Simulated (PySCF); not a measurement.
C₅HF₃O₃.
SMILES with atom numbers: `[O:1]=[c:2]1[o:3][cH:4][c:5]([C:6]([F:7])=[C:8]([F:9])[F:10])[o:11]1` (hydrogens: H12 on C4)

Structure used (GFN2-xTB), in Å, numbered top down from 1:
```
atom  x, y, z in Å
O1     3.0422   -1.3530   -0.3442
C2     2.1528   -0.5891   -0.1989
O3     2.2769    0.7519   -0.0060
C4     1.0291    1.2686    0.1158
C5     0.1367    0.2635    0.0009
C6    -1.3030    0.2756    0.0549
F7    -1.8460    1.4892    0.2515
C8    -2.1120   -0.7847   -0.0696
F9    -3.4267   -0.7259   -0.0130
F10   -1.6948   -2.0163   -0.2638
O11    0.8283   -0.9012   -0.1965
H12    0.9175    2.3208    0.2754
```

Computed, not measured: TDDFT PBE0/def2-SVPD, vertical, gas phase, core orbitals frozen in the response in PySCF 2.14.0, density-fitted response routines.

Computed states:

| state | E (eV) | f |
| --- | --- | --- |
| S1 | 5.37 | 0.490 |
| S2 | 5.83 | 0.0008 |
| S3 | 6.18 | 0.0018 |
| S4 | 6.45 | 0.072 |
| S5 | 6.54 | 0.090 |
| S6 | 6.80 | 0.0001 |

Each state is given a Gaussian of 0.4 eV full width at half maximum, with ε(max) = 2.175×10⁸ f / Δν̃ (Δν̃ the width in cm⁻¹). The width is an assumption, not a result. The curve ends short of the highest state used, and states not computed would add to its high-energy end.

(1) What does the envelope look like, and where are its maxima?

(2) On this curve, what absorbance would a 10⁻⁴ mol/L sample give at 254 nm over a 1 cm path?

Answers

(1) 
(E (eV), ε (L mol⁻¹ cm⁻¹)): (4.77, 66), (4.82, 179), (4.87, 444), (4.92, 1010), (4.97, 2104), (5.02, 4021), (5.06, 6342), (5.11, 10369), (5.16, 15546), (5.21, 21372), (5.26, 26945), (5.31, 31151), (5.36, 33025), (5.41, 32107), (5.46, 28625), (5.51, 23405), (5.56, 17554), (5.61, 12081), (5.66, 7635), (5.71, 4440), (5.76, 2387), (5.81, 1204), (5.85, 682), (5.90, 362), (5.95, 267), (6.00, 324), (6.05, 530), (6.10, 930), (6.15, 1597), (6.20, 2597)

Maxima: 231 nm (5.37 eV), ε about 33000, made up of S1 (100%) (ε in L mol⁻¹ cm⁻¹; maxima over ε = 5, shares over 10%). At its high-energy end, 6.20 eV, the curve is still rising (ε about 2600, from S4 and S5).

(2) 254 nm is 4.881 eV, where ε is about 540 L mol⁻¹ cm⁻¹, so A = ε c l ≈ 0.054 (Beer–Lambert, with the gas-phase spectrum and the assumed width).

The run took 52 s on an Arm Neoverse V1 with one thread, no GPU (shared host), and the process peaked at 0.92 GiB of memory.

One conformer stands for the species.
